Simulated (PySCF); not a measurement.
Positional isomers: furan fluoro+boryl. All species are isolated molecules in the gas phase. One relaxed conformer stands for each flexible species; it need not be the lowest. Strings in code marks are SMILES.

The S1–T1 gap (TDA) from two functionals at the same geometries (B3LYP-D3(BJ)/def2-SVP), both in PySCF: PBE-D3(BJ)/def2-TZVP and B3LYP-D3(BJ)/def2-TZVP. B3LYP has the VWN-RPA correlation part, as in Gaussian. Excitations are Tamm–Dancoff values on a coarser integration grid. The basis has no diffuse functions, so Rydberg states are missing or too high.

| species | B3LYP-D3(BJ)/def2-TZVP (eV) |
|---|---|
| `Bc1cc(F)co1` | 1.90 |
| `Bc1ccc(F)o1` | 1.98 |
| `Bc1ccoc1F` | 1.27 |
| `c1oc(cc1B)F` | 1.30 |
| `Fc1ccoc1B` | 2.09 |

Question: What does PBE-D3(BJ)/def2-TZVP give for each?

Answer: 
- `Bc1cc(F)co1`: 1.68
- `Bc1ccc(F)o1`: 1.94
- `Bc1ccoc1F`: 1.05
- `c1oc(cc1B)F`: 1.04
- `Fc1ccoc1B`: 1.89
Over these rows, drawn at random from the members with no instability flagged (it was tested for open shells, ions and some series alone), PBE minus B3LYP-D3(BJ): mean -0.19 eV, from -0.26 eV to -0.04 eV.
